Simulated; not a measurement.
Reactions of C$_{4}$H$_{3}$Al, SMILES `C#CC#[C][AlH2]`.

Program: an electronic-structure code. Geometries: PBE0-D4/def2-TZVP. ΔE: electronic, gas phase. CCSD(T)/CBS adds triple-zeta CCSD(T) − MP2 to the extrapolated MP2 energy (def2 sets, frozen cores). This one scheme is used for every species, atoms too. DFT in def2-TZVPP. Open shells (•) are unrestricted, without spin–orbit coupling. Spin–orbit coupling would lower the free atoms: a little for Al, C. Each species was taken in one conformer, which may not be the lowest.

```json
{"reaction": "`C#CC#[C][AlH2]` + H–F → `FC#[C][AlH2]` + `C#C`", "MP2/CBS(def2) (kJ/mol)": "163", "PBE0-D4 (kJ/mol)": "143"}
{"reaction": "`C#CC#[C][AlH2]` + `C[SiH](F)F` → `F[SiH](F)[AlH2]` + `C#CC#CC`", "MP2/CBS(def2) (kJ/mol)": "129", "PBE0-D4 (kJ/mol)": "102"}
{"reaction": "`C#CC#[C][AlH2]` + `CC(O)O` → `C#COC(C)O` + `C#[C][AlH2]`", "MP2/CBS(def2) (kJ/mol)": "115", "PBE0-D4 (kJ/mol)": "106"}
{"reaction": "`C#CC#[C][AlH2]` + `CC[SiH3]` → `[AlH2][CH2][SiH3]` + `C#CC#CC`", "MP2/CBS(def2) (kJ/mol)": "22", "PBE0-D4 (kJ/mol)": "13"}
{"reaction": "`C#CC#[C][AlH2]` → Al• + 4 C• + 3 H•", "MP2/CBS(def2) (kJ/mol)": "3517", "PBE0-D4 (kJ/mol)": "3428"}
{"reaction": "`C#CC#[C][AlH2]` + `O=CO` → `C#COC=O` + `C#[C][AlH2]`", "MP2/CBS(def2) (kJ/mol)": "145", "PBE0-D4 (kJ/mol)": "141"}
```

Q: Give the CCSD(T)/CBS values in the same order. (An estimate is asked.)

A: the program gave: 144, 121, 103, 23, 3392, 133 kJ/mol.

Largest T1 diagnostic: 0.018, for Al•.

Wall times of runs on species here (2 to 12 atoms): PBE0-D4/def2-TZVPP single point (14 runs), 0.15 to 7.5 s each; PBE0-D4/def2-TZVP vibrational analysis (13 runs), 1.2 s to 6.3 min each. They ran on 2 to 4 threads of various AMD EPYC, Arm Neoverse and Intel Xeon processors (where recorded). Some hosts were shared, so the times are rough. The program was a development build.
